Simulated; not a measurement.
All-electron atom: Eu5+ in [Xe] 4f3 6s1 (not the ground configuration). All-electron calculation, non-relativistic Kohn-Sham, PBE, spin-polarised, spherical densities, point nucleus; open shells are filled with parallel spins first (spin-orbit coupling, left out, can overturn this in heavy ions); relativity is left out, which matters for an element this heavy. Program: a radial shooting solver on a logarithmic mesh with Libxc functionals.

X-ray form factor f0, the Fourier transform of the density (f0(0) = 58):

| sin(theta)/lambda (1/angstrom) | f0 (electrons) |
|---|---|
| 0.05 | 57.337 |
| 0.1 | 55.513 |
| 0.15 | 52.917 |
| 0.2 | 49.952 |
| 0.25 | 46.909 |
| 0.3 | 43.951 |
| 0.4 | 38.589 |
| 0.5 | 34.119 |
| 0.6 | 30.426 |
| 0.8 | 24.599 |
| 1 | 20.366 |
| 1.25 | 16.935 |
| 1.5 | 14.673 |
| 2 | 10.990 |

Cost: the calculation behind this took 0.22 s of wall time on one thread (processor not recorded).
